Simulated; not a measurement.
Reactions of `[OH][GeH2][SiH2][SiH3]`.

Calculated with an electronic-structure code (gas phase, PBE0-D4/def2-TZVP geometries, no zero-point term in ΔE). CBS: MP2 limit from def2 TZ/QZ plus the TZ coupled-cluster correction, frozen cores. This one scheme is used for every species. Double bonds are as drawn, so ΔE can hold a change between cis and trans. Functionals use def2-TZVPP. For As, Ge outer-core shells are correlated without core-valence functions, which leaves a few kJ/mol of doubt a bond. Scalar relativity is left out up to krypton. Each species was taken in one conformer, which may not be the lowest.

```tsv
reaction	CCSD(T)/CBS(def2) (kJ/mol)
`[OH][GeH2][SiH2][SiH3]` → `[OH][GeH2][SiH3]` + `[SiH2]`	245
`[OH][GeH2][SiH2][SiH3]` + `O[AsH2]` → `[SiH3]O[AsH2]` + `[OH][GeH2][SiH3]`	?
`[OH][GeH2][SiH2][SiH3]` + `N[SiH](O)O` → `[OH][GeH2][NH][SiH](O)O` + disilane	-25
`[OH][GeH2][SiH2][SiH3]` → `[OH][GeH]` + disilane	117
`[OH][GeH2][SiH2][SiH3]` + disilane → `[SiH3][SiH2][GeH2][SiH2][SiH3]` + H₂O	-22
`[OH][GeH2][SiH2][SiH3]` + `O[SiH2]/C=C/Cl` → `O[SiH2]/C=[CH]\[GeH2][OH]` + `[SiH3][SiH2]Cl`	-118
`[OH][GeH2][SiH2][SiH3]` → `[GeH2]` + `O[SiH2][SiH3]`	?
`[OH][GeH2][SiH2][SiH3]` + BH₃ → `[BH2][GeH2][SiH2][SiH3]` + H₂O	?
`[OH][GeH2][SiH2][SiH3]` + `OCF` → `FCO[SiH2][SiH3]` + `[OH][GeH3]`	-53
`[OH][GeH2][SiH2][SiH3]` + H–F → `[F][GeH2][SiH2][SiH3]` + H₂O	-33
```

(1) Fill in the missing values. (Estimate.)

Largest T1 diagnostic: 0.016, for `[OH][GeH]`.

## Answers

(1) The calculation gave: `[OH][GeH2][SiH2][SiH3]` + `O[AsH2]` → `[SiH3]O[AsH2]` + `[OH][GeH2][SiH3]`: -83.1 kJ/mol; `[OH][GeH2][SiH2][SiH3]` → `[GeH2]` + `O[SiH2][SiH3]`: +131.8 kJ/mol; `[OH][GeH2][SiH2][SiH3]` + BH₃ → `[BH2][GeH2][SiH2][SiH3]` + H₂O: +7.5 kJ/mol.

Wall times of runs on species here (2 to 17 atoms): PBE0-D4/def2-TZVPP single point (23 runs), 0.15 to 12 s each on 2 to 4 threads, plus one NVIDIA H100 GPU for 3 of the runs; PBE0-D4/def2-TZVP vibrational analysis (16 runs), 0.8 s to 3.4 min each on 2 to 4 threads. They ran on various AMD EPYC, Arm Neoverse and Intel Xeon processors (where recorded). Some hosts and some GPUs were shared, so the times are rough. The program was a development build.
